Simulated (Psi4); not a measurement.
C6H18Al2, singlet, geometry from GFN2-xTB (such geometries of metal compounds can be far from the true shape); BHHLYP/STO-3G (Psi4 1.11).

Psi4 was given this input:
```
memory 2 GB

molecule mol {
0 1
  Al    1.305993   -0.080170    0.015320
  Al   -1.307367    0.080236    0.005880
  C     0.000573    1.711202   -0.425577
  H     0.867449    2.199767    0.046932
  H    -0.828794    2.413490   -0.242637
  H     0.180479    1.765509   -1.508938
  C     1.896498    0.013919    1.911683
  H     1.998105   -0.964736    2.391139
  H     1.230449    0.599483    2.553251
  H     2.883117    0.485299    1.985516
  C     2.640669   -0.016712   -1.461206
  H     3.371242   -0.828167   -1.367302
  H     3.230629    0.907145   -1.455692
  H     2.221056   -0.104622   -2.469435
  C     0.001232   -1.707267   -0.440131
  H    -0.868050   -2.199640    0.023979
  H     0.829576   -2.411228   -0.259114
  H    -0.173272   -1.752344   -1.524797
  C    -1.905858   -0.031708    1.898518
  H    -2.876458   -0.535768    1.968897
  H    -2.042303    0.943608    2.376177
  H    -1.223176   -0.593806    2.543604
  C    -2.631906    0.030508   -1.480118
  H    -3.220919   -0.893907   -1.488528
  H    -2.204604    0.129089   -2.484149
  H    -3.363919    0.840330   -1.383510
}

set basis sto-3g
set reference rks
set scf_type pk
set puream true
set d_convergence 1e-8
set dft_radial_points 99
set dft_spherical_points 590

energy('bhhlyp')
print_variables()
```

**Question.** Predict the main parts of the log of this Psi4 run.

**Answer.** 
```
   => Loading Basis Set <=

    Name: STO-3G
    Role: ORBITAL
    Keyword: BASIS

         ---------------------------------------------------------
                                   SCF
               by Justin Turney, Rob Parrish, Andy Simmonett
                          and Daniel G. A. Smith
                              RKS Reference
         ---------------------------------------------------------

  ==> Geometry <==

    Molecular point group: c1
    Full point group: C1

    Geometry (in Angstrom), charge = 0, multiplicity = 1:

       Center              X                  Y                   Z               Mass
    ------------   -----------------  -----------------  -----------------  -----------------
         AL           1.306075486536    -0.080174044891     0.013147093871    26.981538530000
         AL          -1.307284513464     0.080231955109     0.003707093871    26.981538530000
         C            0.000655486536     1.711197955109    -0.427749906129    12.000000000000
         H            0.867531486536     2.199762955109     0.044759093871     1.007825032230
         H           -0.828711513464     2.413485955109    -0.244809906129     1.007825032230
         H            0.180561486536     1.765504955109    -1.511110906129     1.007825032230
         C            1.896580486536     0.013914955109     1.909510093871    12.000000000000
         H            1.998187486536    -0.964740044891     2.388966093871     1.007825032230
         H            1.230531486536     0.599478955109     2.551078093871     1.007825032230
         H            2.883199486536     0.485294955109     1.983343093871     1.007825032230
         C            2.640751486536    -0.016716044891    -1.463378906129    12.000000000000
         H            3.371324486536    -0.828171044891    -1.369474906129     1.007825032230
         H            3.230711486536     0.907140955109    -1.457864906129     1.007825032230
         H            2.221138486536    -0.104626044891    -2.471607906129     1.007825032230
         C            0.001314486536    -1.707271044891    -0.442303906129    12.000000000000
         H           -0.867967513464    -2.199644044891     0.021806093871     1.007825032230
         H            0.829658486536    -2.411232044891    -0.261286906129     1.007825032230
         H           -0.173189513464    -1.752348044891    -1.526969906129     1.007825032230
         C           -1.905775513464    -0.031712044891     1.896345093871    12.000000000000
         H           -2.876375513464    -0.535772044891     1.966724093871     1.007825032230
         H           -2.042220513464     0.943603955109     2.374004093871     1.007825032230
         H           -1.223093513464    -0.593810044891     2.541431093871     1.007825032230
         C           -2.631823513464     0.030503955109    -1.482290906129    12.000000000000
         H           -3.220836513464    -0.893911044891    -1.490700906129     1.007825032230
         H           -2.204521513464     0.129084955109    -2.486321906129     1.007825032230
         H           -3.363836513464     0.840325955109    -1.385682906129     1.007825032230

  Running in c1 symmetry.

  Rotational constants: A =      0.05518  B =      0.03153  C =      0.02669 [cm^-1]
  Rotational constants: A =   1654.15833  B =    945.18033  C =    800.04732 [MHz]
  Nuclear repulsion =  535.656789001343100

  Charge       = 0
  Multiplicity = 1
  Electrons    = 80
  Nalpha       = 40
  Nbeta        = 40

  ==> Algorithm <==

  SCF Algorithm Type is PK.
  DIIS enabled.
  MOM disabled.
  Fractional occupation disabled.
  Guess Type is SAD.
  Energy threshold   = 1.00e-06
  Density threshold  = 1.00e-08
  Integral threshold = 1.00e-12

  ==> Primary Basis <==

  Basis Set: STO-3G
    Blend: STO-3G
    Number of shells: 46
    Number of basis functions: 66
    Number of Cartesian functions: 66
    Spherical Harmonics?: true
    Max angular momentum: 1

  ==> DFT Potential <==

[...]
      Number of primitives:            138
      Number of atomic orbitals:        66
      Number of basis functions:        66

      Integral cutoff                 1.00e-12
      Number of threads:                 1

  Performing in-core PK
  Using 4890732 doubles for integral storage.
  We computed 502169 shell quartets total.
  Whereas there are 584821 unique shell quartets.

  ==> DiskJK: Disk-Based J/K Matrices <==

    J tasked:                  Yes
    K tasked:                  Yes
    wK tasked:                  No
    Schwarz Cutoff:          1E-12

  Minimum eigenvalue in the overlap matrix is 2.3200449494E-01.
  Reciprocal condition number of the overlap matrix is 9.4992151201E-02.
    Using symmetric orthogonalization.

  ==> Pre-Iterations <==

  SCF Guess: Superposition of Atomic Densities via on-the-fly atomic UHF (no occupation information).

   -------------------------
    Irrep   Nso     Nmo
   -------------------------
     A         66      66
   -------------------------
    Total      66      66
   -------------------------

  ==> Iterations <==

                        Total Energy        Delta E     RMS |[F,P]|

   @RKS iter SAD:  -708.76411213874724   -7.08764e+02   0.00000e+00
   @RKS iter   1:  -715.55413689373643   -6.79002e+00   4.31033e-03 ADIIS/DIIS
   @RKS iter   2:  -715.59736045325758   -4.32236e-02   2.48020e-03 ADIIS/DIIS
   @RKS iter   3:  -715.61391431178447   -1.65539e-02   1.91647e-04 ADIIS/DIIS
   @RKS iter   4:  -715.61403303870554   -1.18727e-04   5.21443e-05 DIIS
   @RKS iter   5:  -715.61404085884146   -7.82014e-06   1.21511e-05 DIIS
   @RKS iter   6:  -715.61404127551134   -4.16670e-07   1.19025e-06 DIIS
   @RKS iter   7:  -715.61404128111110   -5.59976e-09   1.25846e-07 DIIS
   @RKS iter   8:  -715.61404128120921   -9.81117e-11   4.33652e-08 DIIS
   @RKS iter   9:  -715.61404128121603   -6.82121e-12   1.38435e-08 DIIS
   @RKS iter  10:  -715.61404128121660   -5.68434e-13   9.06267e-10 DIIS
  Energy and wave function converged.

  ==> Post-Iterations <==

   Electrons on quadrature grid:
      Ntotal   =   79.9999903426 ; deviation = -9.657e-06

    Orbital Energies [Eh]
    ---------------------

    Doubly Occupied:

[...]
      40A     -0.251488

    Virtual:

[...]
    Final Occupation by Irrep:
              A
    DOCC [    40 ]
    NA   [    40 ]
    NB   [    40 ]

  @RKS Final Energy:  -715.61404128121660

   => Energetics <=

    Nuclear Repulsion Energy =            535.6567890013430997
    One-Electron Energy =               -2052.9763072701634883
    Two-Electron Energy =                 841.3845227605035006
    DFT Exchange-Correlation Energy =     -39.6790457728996060
    Empirical Dispersion Energy =           0.0000000000000000
    VV10 Nonlocal Energy =                  0.0000000000000000
    Total Energy =                       -715.6140412812166005

Computation Completed

Properties will be evaluated at   0.000000,   0.000000,   0.000000 [a0]

Properties computed using the SCF density matrix

 Multipole Moments:

 ------------------------------------------------------------------------------------
     Multipole            Electronic (a.u.)      Nuclear  (a.u.)        Total (a.u.)
 ------------------------------------------------------------------------------------

 L = 1.  Multiply by 2.5417464519 to convert [e a0] to [Debye]
 Dipole X            :         -0.0150435            0.0124569           -0.0025866
 Dipole Y            :          0.0011648           -0.0005888            0.0005760
 Dipole Z            :          0.2112239           -0.3284826           -0.1172587
 Magnitude           :                                                    0.1172886

 ------------------------------------------------------------------------------------

  Variable Map:
  ----------------------------------------------------------------------------
[...]
  Array Variable Map:
  ----------------------------------------------------------------------------
[...]
[...]
```
